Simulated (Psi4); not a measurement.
HAl, singlet, geometry from GFN2-xTB (such geometries of metal compounds can be far from the true shape).

Input for Psi4:
```
memory 2 GB

molecule {
0 1
Al   -0.00000000   -0.00000000   -0.11521965
H     0.00000000    0.00000000    1.49785545
}

set {
  basis cc-pvtz
  freeze_core true
  mp2_type conv
  scf_type pk
  puream true
  d_convergence 1e-8
}

energy('mp2')
print_variables()
```

Predict the total energy from MP2/cc-pVTZ in Psi4.

-242.523581 Ha

Estimate the number of basis functions that MP2/cc-pVTZ returns for this input.

48

What nuclear repulsion energy does MP2/cc-pVTZ give?

4.2647 Eh

What MP2 correlation energy does MP2/cc-pVTZ give?

-0.0621 Eh
